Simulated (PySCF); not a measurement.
Computed with PBE-D3(BJ)/def2-TZVP // PBE0-D3(BJ)/def2-TZVP (PySCF). Gas-phase values, no solvent. One relaxed conformer stands for a flexible species; it need not be the lowest. Excitations are Tamm–Dancoff values on a coarser integration grid. The basis has no diffuse functions, so Rydberg states are missing or too high.

Reference species (SMILES): `[SiH3]O[SiH2][SiH3]` (Si–O–Si–Si torsion 9°) (neutral, multiplicity 1).

```json
{
 "S1 excitation (TDA)": "5.58 eV",
 "S1–T1 gap (TDA)": "0.56 eV",
 "S1 oscillator strength": "0.008"
}
```

Changed species: `O[SiH]([SiH3])[SiH3]` (H–O–Si–Si torsion 57°).

Problem. What does the change do to the S1 excitation (TDA), S1–T1 gap (TDA) and S1 oscillator strength?

Solution. the S1 excitation (TDA) falls by 0.43 eV, to 5.15 eV; the S1–T1 gap (TDA) goes up by 0.04 eV, to 0.60 eV; the S1 oscillator strength is nearly the same.
